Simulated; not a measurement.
The structure below was handed to an optimiser as a first guess. HfO2, start arrangement: planar ring, atoms in the order Hf-O-O.

```xyz
3

Hf     1.2379     0.0000     0.0000
O     -0.6190     1.0721     0.0000
O     -0.6190    -1.0721     0.0000
```
Charge 0, spin multiplicity 1.

Q: Describe the outcome of relaxing it with PBE-D3(BJ)/def2-TZVP with def2 ECPs, restricted.

A: After 8 energy evaluations the energy has fallen by 114.9 kcal/mol and the network of the start (two Hf–O bonds; the O atoms of the starting triangle are too far apart to be bonded) is kept, and the end is a bent chain O–Hf–O. The end point (C2v): minimum.

Final geometry:
```xyz
3

Hf     0.7205     0.0068     0.0000
O     -0.3737     1.4300     0.0000
O     -0.3469    -1.4367     0.0000
```

Spin–orbit coupling is left out, which matters for heavy atoms. The multiplicity was held at 1; other spin states were not compared, and one may lie lower. Bonds are judged by distance (1.2 times the sum of covalent radii, 1.32 for bridging hydrogen, 1.5 where pieces are held stiffly; atoms across a flat four-ring of two O, N, S or halogen bridges, and doubly bridged s-block atoms, are not joined).
